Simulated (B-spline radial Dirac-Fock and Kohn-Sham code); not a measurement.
**Auger decay of the M5 hole in Cf³⁺**

System: californium as Cf³⁺, 1s2 2s2 2p6 3s2 3p6 3d10 4s2 4p6 4d10 4f14 5s2 5p6 5d10 5f8 6s2 6p6 7p1 (not the ground configuration).

These are calculated numbers from a radial atomic solver; the model is a relativistic independent-particle model: LDA orbitals of the hole state, radiative multipoles to third order, Auger rates from the Coulomb interaction with a continuum orbital, Dirac-Fock energies. Kinetic energies are configuration averages from the vacuum level; the two-hole energies are estimated from single-hole states.

```tsv
transition	kinetic energy (eV)	width (meV)	share (%)
M5-N1N5	1404.0	127	3.1
M5-N2N5	1593.2	128	3.1
M5-N1N7	1815.2	75.0	1.8
M5-N3N5	1932.1	180	4.3
M5-N2N7	2005.4	50.1	1.2
M5-N4N5	2228.7	262	6.3
M5-N5N5	2289.7	287	6.9
M5-N4N7	2641.5	162	3.9
M5-N5N6	2686.1	253	6.1
M5-N5N7	2704.7	411	9.9
M5-N5O1	2816.5	28.5	0.7
M5-N5O2	2896.5	31.1	0.7
M5-N5O3	2982.5	44.7	1.1
M5-N4O5	3056.2	35.9	0.9
M5-N6N7	3098.1	737	17.7
M5-N5O4	3102.8	53.4	1.3
M5-N7N7	3115.2	502	12.1
M5-N5O5	3116.4	97.9	2.4
M5-N6O5	3514.0	32.4	0.8
M5-N7O4	3516.7	30.3	0.7
M5-N7O5	3530.1	65.1	1.6
M5-N6O7	3646.7	37.9	0.9
M5-N7O6	3660.6	46.7	1.1
M5-N7O7	3662.7	58.0	1.4
```

The listed channels hold 90 % of the non-radiative rate. Summed by principal shells, of 4.15 eV in all: MNN 80.0 %, MNO 18.1 %, MOO 1.1 %, MNP 0.7 %.
